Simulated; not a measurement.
Input:

Input:
```yaml
crystal:
  periodic: [false, false, false]
  atoms:
    - {symbol: Ir, position_ang: [-0.00000000, -0.00000000, -0.01998718]}
    - {symbol: H, position_ang: [0.00000000, 0.00000000, 1.53901255]}
basis:
  gaussian:
    orbitals: def2-TZVPD
hamiltonian:
  xc: {name: PBE-QIDH}
magnetization: {spin_polarized: true, initial_magnetization: 2}
correlation: {electrons: outside_noble_gas}
```

### Question
Predict the final energy.

### Answer
-104.61692 Eh (PBE-QIDH/def2-TZVPD). The basis has 52 functions.

The spin state was set by rule; other spins were not relaxed.
